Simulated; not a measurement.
Results of a calculation; reference values are marked as such.
F III, configuration [He] 2s2 2p(up 2.75, down 0.25) (fractional occupations, a model configuration). Level of theory: non-relativistic Kohn-Sham, PBE, spin-polarised, spherical densities, point nucleus (a radial shooting solver on a logarithmic mesh with Libxc functionals).

Normalised radial functions P(r) = r R(r), r in bohr:

r         1s up
0.01706  0.7565
0.02312  0.9708
0.03158  1.2293
0.0428   1.5070
0.05801  1.7837
0.07862  2.0143
0.1074   2.1371
0.1456   2.0788
0.1973   1.8070
0.2674   1.3526
0.3653   0.8172
0.495    0.3833
0.6709   0.1265
0.9093   0.0261
1.242    0.0027
1.684    0.0001
2.282    0.0000
3.092    0.0000

1s up: eigenvalue -709.84 eV, 0 radial nodes, <r> = 0.177 bohr, 90 % of the charge inside 0.316 bohr.

Cost: the run behind this needed 0.08 s on one thread (processor not recorded).
